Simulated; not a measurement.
Calculated with an electronic-structure code (gas phase, PBE0-D4/def2-TZVP geometries, no zero-point term in ΔE). CBS: MP2 limit from def2 TZ/QZ plus the TZ coupled-cluster correction, frozen cores. For Br outer-core shells are correlated without core-valence functions, which leaves a few kJ/mol of doubt a bond. Scalar relativity is left out up to krypton. Each species was taken in one conformer, which may not be the lowest.

Consider the substitution at a C–Al bond: `[CH3][Al]([OH])[C](=N)N` + HBr → `N=C(N)Br` + `[CH3][AlH][OH]`.

```csv
species,CCSD(T)/CBS(def2) energy (Eh)
`[CH3][Al]([OH])[C](=N)N`,-506.97693
HBr,-2573.91920
`N=C(N)Br`,-2722.56390
`[CH3][AlH][OH]`,-358.31021
```

Problem. Work out ΔE.

Solution. ΔE = (-2722.56390) + (-358.31021) − (-506.97693) − (-2573.91920) = 0.02202 Eh = +13.8 kcal/mol.

Problem. What do rigid-rotor, harmonic-oscillator terms from PBE0-D4/def2-TZVP frequencies (298.15 K, 1 bar) make of the CCSD(T)/CBS value? (Estimate.)

Solution. The calculation gave: ΔZPE = +0.3 kcal/mol, ΔH = +13.1 kcal/mol, ΔS = 6 J/(mol·K), ΔG = +12.6 kcal/mol. Modes under 50 cm⁻¹ make the entropy rough.

Largest T1 diagnostic among the species: 0.014.

Leaving LDA and LC-ωPBE aside and taking each functional with its dispersion term where it has one, the values, not all of them listed here, spread over 3.7 kcal/mol, from B97M-V to CAM-B3LYP-D4. At CCSD(T), def2-SVP lies −1.0 kcal/mol from the extrapolated value and def2-TZVPP −0.6 kcal/mol. From BLYP to BHLYP (50 % exact exchange), in def2-TZVPP and without D4, ΔE moves by +1.0 kcal/mol.

Wall times of runs on species here (2 to 13 atoms): CCSD(T)/def2-SVP single point (4 runs), 0.45 to 12 s each; CAM-B3LYP-D4/def2-TZVPP single point (4 runs), 0.53 to 4.8 s each; B97M-V/def2-TZVPP single point (4 runs), 1.4 to 12 s each; PBE0-D4/def2-TZVP vibrational analysis (4 runs), 3.5 s to 4.2 min each. They ran on 2 to 4 threads of AMD EPYC 7R13 or Arm Neoverse V2 (where recorded). Some hosts were shared, and the program was a development build.
